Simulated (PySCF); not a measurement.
Calculated properties of Cu(NCMe)I, `CC#[N]->[Cu][I]`

Species: Cu(NCMe)I, C2H3CuIN (singlet state).
Geometry (PBE0-D3(BJ)/def2-SVP, Å), atoms numbered from 1 in this order:
```xyz
8
C2H3CuIN angstrom
Cu     0.0317   -0.0223   -2.6934
N      0.0289   -0.0171   -0.8301
C      0.0216   -0.0118    0.3250
C      0.0100   -0.0047    1.7713
H      0.2612    0.9994    2.1424
H      0.7459   -0.7255    2.1554
H     -0.9890   -0.2825    2.1379
I      0.0279   -0.0211   -5.0923
```

**PBE0-D3(BJ)/def2-SVP geometry optimisation, gas phase, def2 core potentials past Kr (PySCF)**

* Point group: C3v
* Rotational constants A, B, C: 156.035, 0.473, 0.473 GHz

**B3LYP/def2-SVPD ground state, ΔSCF and vertical TDDFT (core frozen in the response) (PySCF)**

* Dipole moment: 11.29 D
* HOMO energy: -5.80 eV
* LUMO energy: -1.32 eV
* HOMO–LUMO gap: 4.48 eV
* Lowest singlet excitation: 3.75 eV (331 nm, f = 0.000)
* Strongest line among the 15 lowest singlet transitions: S4 at 4.08 eV (304 nm, f = 0.184)
* Lowest triplet excitation (Tamm–Dancoff): 3.64 eV
* Static isotropic polarisability: 100.8 au
* Vertical ionisation energy: 8.09 eV

B3LYP/pcSseg-1 (pcSseg-2 on Cu, def2-TZVP on I) ground state and GIAO shieldings (PySCF):

- 13C chemical shifts (computed TMS as zero) by class: 111.0 (C3), 0.7 (C4) ppm
- 1H chemical shifts (computed TMS as zero) by class: 2.22 (H5/H6/H7) ppm

Monoisotopic mass (most abundant isotopes): 230.8606 u.

The vertical singlet–triplet gap S1 − T1 is 0.11 eV (TDDFT singlet less Tamm–Dancoff triplet). With B = h/(8π²I), that is 505.379 GHz u Å² over I, the principal moments of inertia are 3.24, 1068.8 and 1068.8 u Å² (most abundant isotopes); the inertial defect Ic − Ia − Ib is -3.2 u Å² (zero for a rigid planar frame, negative otherwise). The polarisability is 14.93 Å³ as a volume (1 au = 0.148185 Å³). S1 lies 0.73 eV below the HOMO–LUMO gap. No computed singlet falls in the visible range (750 to 380 nm, 1.65 to 3.26 eV); S1 lies 0.49 eV above its blue end. The ΔSCF ionisation energy exceeds −ε(HOMO) by 2.29 eV with B3LYP. In atomic units the dipole is 4.44 e·bohr (1 au = 2.5417 D). The principal polarisabilities are 72.9, 72.9 and 156.5 au; their mean is the isotropic value.

Atoms past krypton carry effective core potentials; spin–orbit coupling is left out.

For the geometry optimisation (PBE0-D3(BJ)/def2-SVP), hardware: Arm Neoverse V2, one thread, no GPU, shared host. Cost: 47 s, 0.48 GiB resident at most.
